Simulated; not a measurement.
Reactions of `OCC[SiH3]`.

Calculated with an electronic-structure code (gas phase, PBE0-D4/def2-TZVP geometries, no zero-point term in ΔE). CCSD(T)/CBS is the MP2 limit (def2-TZVPP, def2-QZVPP) plus CCSD(T) − MP2 in def2-TZVPP, frozen cores. This one scheme is used for every species, atoms too. For atomizations the MP2-based limit and the directly extrapolated one differ by several kJ/mol either way, and by 10 to 25 for some Ge, Se and Sn compounds, so smaller differences from it don't rank the levels. Functionals use def2-TZVPP. Open shells (•) are unrestricted, without spin–orbit coupling. Spin–orbit coupling would lower the free atoms: a little for C, O, Si. For Ga outer-core shells are correlated without core-valence functions, so the limit isn't a true one: a few kJ/mol of doubt a bond, and 10 to 20 or more in all where bonds break to atoms. Scalar relativity is left out up to krypton. One conformer a species, not always the lowest.

```tsv
reaction	CCSD(T)/CBS(def2) (eV)
`OCC[SiH3]` + `[SiH3][GaH][SH]` → `[SiH3][S][GaH][SiH3]` + `CCO`	-0.71
`OCC[SiH3]` + `FBF` → `FB(F)C[SiH3]` + CH₃OH	-0.56
`OCC[SiH3]` + `O[SiH3]` → `OCCO[SiH3]` + SiH₄	0.71
`OCC[SiH3]` + `NBCl` → `OCNBCl` + `C[SiH3]`	0.09
`OCC[SiH3]` + `[OH][Al]([OH])[SH]` → `OCC[SiH2]S` + `[OH][AlH][OH]`	?
`OCC[SiH3]` + `OC(O)O` → `OC(O)O[SiH3]` + `CCO`	-0.97
`OCC[SiH3]` → `CC[SiH2]O`	?
`OCC[SiH3]` → `CCO[SiH3]`	?
`OCC[SiH3]` → `[CH2]O`• + `[CH2][SiH3]`•	3.89
`OCC[SiH3]` → 2 C• + 8 H• + O• + Si•	44.23
```

Task: Fill in the missing values. (Best estimate.)

Result: the program gave: `OCC[SiH3]` + `[OH][Al]([OH])[SH]` → `OCC[SiH2]S` + `[OH][AlH][OH]`: +0.45 eV; `OCC[SiH3]` → `CC[SiH2]O`: -1.81 eV; `OCC[SiH3]` → `CCO[SiH3]`: -1.00 eV.

Largest T1 diagnostic: 0.016, for `[CH2]O`•.

Wall times of runs on species here (4 to 13 atoms): PBE0-D4/def2-TZVPP single point (22 runs), 0.45 to 6.5 s each; PBE0-D4/def2-TZVP vibrational analysis (16 runs), 9 s to 2.5 min each. They ran on 2 to 4 threads of various Arm Neoverse and Intel Xeon processors (where recorded). Some hosts were shared with other jobs. The program was a development build.
